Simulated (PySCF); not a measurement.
AsF₂GaH₄, neutral, multiplicity 1. Atoms are numbered in the order given.

```xyz
8

Ga    -1.1119     0.3348     0.0000
H     -1.4777     1.8432     0.0000
F     -1.2530    -0.6532     1.4627
F     -1.2530    -0.6532    -1.4627
As     1.5651     0.0042     0.0000
H      2.4667     0.4308    -1.1405
H      1.9182    -1.4656     0.0000
H      2.4667     0.4308     1.1405
```
Charge 0, spin multiplicity 1.

Geometry: B3LYP-D3(BJ)/def2-SVP. The structure was generated by enumeration; whether it is a known compound was not checked.

All values below come from PBE/def2-TZVP (PySCF).

ESP charges are fitted to the potential on shells at 1.4 to 2.0 van der Waals radii. Atomic charges (e):

```
atom  Löwdin  ESP fit  Mulliken    IAO
----  ------  -------  --------  -----
Ga1    -0.15     0.77      0.61   0.90
H2     -0.09    -0.18     -0.06  -0.14
F3     -0.13    -0.40     -0.37  -0.53
F4     -0.13    -0.40     -0.37  -0.53
As5     0.48     0.00     -0.10   0.26
H6      0.00     0.06      0.09   0.01
H7      0.01     0.09      0.11   0.03
H8      0.00     0.06      0.09   0.01
```
